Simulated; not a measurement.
Minus the highest occupied eigenvalue as an estimate of the ionisation energy, Rb to Rb19+. The LB94 potential has the -1/r tail that LDA and GGA lack but no energy functional. All-electron calculation, Dirac Kohn-Sham, LB94 model potential, spin-unpolarised, spherical densities, finite nucleus; open shells fill j = l - 1/2 first; Fermi nuclear charge, rms radius 4.2036 fm. Program: a radial shooting solver on a logarithmic mesh with Libxc functionals.

species	configuration	HOMO	-e(HOMO) (eV)	<r> (bohr)	IE, NIST (eV)	kind
Rb	[Kr] 5s1	5s1/2	4.920	4.47	4.177	exp.
Rb+	[Kr]	4p3/2	27.325	1.72	27.290	exp.
Rb2+	[Ar] 3d10 4s2 4p5	4p3/2	39.862	1.64	39.247	semi-emp.
Rb3+	[Ar] 3d10 4s2 4p4	4p3/2	53.358	1.57	52.2	semi-emp.
Rb4+	[Ar] 3d10 4s2 4p3	4p3/2	67.729	1.51	68.4	theory
Rb5+	[Ar] 3d10 4s2 4p2	4p1/2	84.301	1.44	83	theory
Rb6+	[Ar] 3d10 4s2 4p1	4p1/2	100.50	1.39	98.67	semi-emp.
Rb7+	[Ar] 3d10 4s2	4s1/2	136.78	1.26	132.8	semi-emp.
Rb8+	[Ar] 3d10 4s1	4s1/2	155.69	1.22	150.63	exp.
Rb9+	[Ar] 3d10	3d5/2	274.08	0.514	277.1	exp.
Rb10+	[Ar] 3d9	3d5/2	314.25	0.500	313	theory
Rb11+	[Ar] 3d8	3d5/2	356.23	0.486	356	theory
Rb12+	[Ar] 3d7	3d5/2	399.96	0.474	400	theory
Rb13+	[Ar] 3d6	3d5/2	445.42	0.463	443	theory
Rb14+	[Ar] 3d5	3d5/2	492.57	0.452	502	theory
Rb15+	[Ar] 3d4	3d3/2	543.60	0.440	550	theory
Rb16+	[Ar] 3d3	3d3/2	594.26	0.430	601	theory
Rb17+	[Ar] 3d2	3d3/2	646.53	0.421	654	theory
Rb18+	[Ar] 3d1	3d3/2	700.39	0.413	706	theory
Rb19+	[Ar]	3p3/2	853.69	0.451	857	semi-emp.

Reference values: NIST Atomic Spectra Database (exp. = measured, semi-emp. = semi-empirical, theory = theoretical value adopted there). Spin polarisation and multiplet splitting are left out.

Beside tabulated values, note that spin-unpolarised runs miss the spin-polarisation part of the exchange energy of open shells.

Run times: 20 timed runs behind this took 0.09 to 5.2 s of wall time each (median 0.11 s), on one thread (processor not recorded).
